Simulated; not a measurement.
The numbers below are computed, except where a source is named.
The mendelevium ion Md+, configuration [Rn] 5f13 7s1.

Level of theory: Dirac Kohn-Sham, PBE, spin-unpolarised, spherical densities, point nucleus; open shells are shared between the two j in proportion to 2j + 1 (a radial shooting solver on a logarithmic mesh with Libxc functionals).

Energy parts (eV):
part                       energy
total                  -975740.05
kinetic                1275832.81
electron-nucleus      -2594189.57
Hartree                 358199.70
exchange-correlation    -15582.99

Orbitals (lengths in bohr, moments of r in powers of bohr; <r^-3> diverges for s and p1/2):
orbital     occ.  eigenvalue (eV)      <r^2>   <1/r>      <r>  <r^-3>  small-component weight
1s1/2          2        -146248.9  0.0001977   148.2  0.01177       -                1.60e-01
2s1/2          2        -28336.21   0.002867   38.27  0.04853       -                3.84e-02
2p1/2          2        -27382.54   0.001932   38.06  0.03875       -                3.86e-02
2p3/2          4        -21212.36   0.003089   25.41  0.05031   49870                3.11e-02
3s1/2          2        -7359.835    0.01867   13.71   0.1271       -                1.34e-02
3p1/2          2        -6930.445    0.01662   13.57   0.1188       -                1.33e-02
3p3/2          4        -5473.924    0.02264   10.21   0.1395   12900                1.11e-02
3d3/2          4        -4828.253    0.01678   10.11   0.1196    2317                1.10e-02
3d5/2          6        -4551.310    0.01835   9.508   0.1255    1678                1.05e-02
4s1/2          2        -1975.462    0.08501   5.869   0.2741       -                5.02e-03
4p1/2          2        -1777.614    0.08389   5.742   0.2712       -                4.91e-03
4p3/2          4        -1380.438     0.1094   4.593   0.3103    3584                4.07e-03
4d3/2          4        -1076.849     0.1062   4.421   0.3037   616.6                3.85e-03
4d5/2          6        -1006.930     0.1139   4.209   0.3148   432.9                3.66e-03
4f5/2          6        -606.8645     0.1025   3.973   0.2971   112.8                3.31e-03
4f7/2          8        -587.3267     0.1060   3.894   0.3024   104.2                3.23e-03
5s1/2          2        -459.5442     0.3458   2.665   0.5559       -                1.76e-03
5p1/2          2        -377.8215     0.3684   2.547   0.5725       -                1.65e-03
5p3/2          4        -274.1448     0.4814   2.104   0.6547   928.6                1.32e-03
5d3/2          4        -156.7840     0.5797   1.885   0.7142   137.4                1.10e-03
5d5/2          6        -141.5540     0.6262   1.798   0.7423   94.40                1.03e-03
6s1/2          2         -68.5621      1.694   1.100    1.230       -                4.21e-04
6p1/2          2         -44.3922      2.131  0.9712    1.374       -                3.33e-04
6p3/2          4         -28.8172      3.150  0.7735    1.668   126.3                2.22e-04
5f5/2    5.57143         -13.3294      1.410   1.267    1.066   13.11                5.52e-04
5f7/2    7.42857         -11.1873      1.552   1.221    1.111   11.58                5.18e-04
7s1/2          1          -9.6980      13.42  0.3625    3.452       -                4.80e-05
6d3/2          0          -6.5205      10.23  0.4437    2.918   5.955                6.78e-05
7p1/2          0          -6.0577      21.41  0.2842    4.353       -                2.88e-05
6d5/2          0          -5.9087      11.94  0.4082    3.155   3.594                5.64e-05
7p3/2          0          -4.9034      29.42  0.2405    5.118   10.21                2.18e-05

The highest occupied level is 7s1/2 at -9.698 eV. For comparison, the ionisation energy in NIST's Atomic Spectra Database is 12.4 eV (semi-empirical). In exact Kohn-Sham theory the highest level is minus the ionisation energy, but local and semilocal functionals leave it too shallow, through self-interaction and a potential that decays too fast; potentials with the right tail come closer. Summed over all electrons, <r^2> = 66.19 bohr^2, which gives a Langevin (diamagnetic) susceptibility term of -52.4 x 10^-6 cm^3/mol. The density falls to 0.001 e/bohr^3 at r = 4.33 bohr.

Beside tabulated values, note that spin-unpolarised runs miss the spin-polarisation part of the exchange energy of open shells.

Time and hardware: the calculation behind this needed 0.25 s on one thread of Intel Xeon Platinum 8375C. The host was shared with other jobs, which can slow a run.
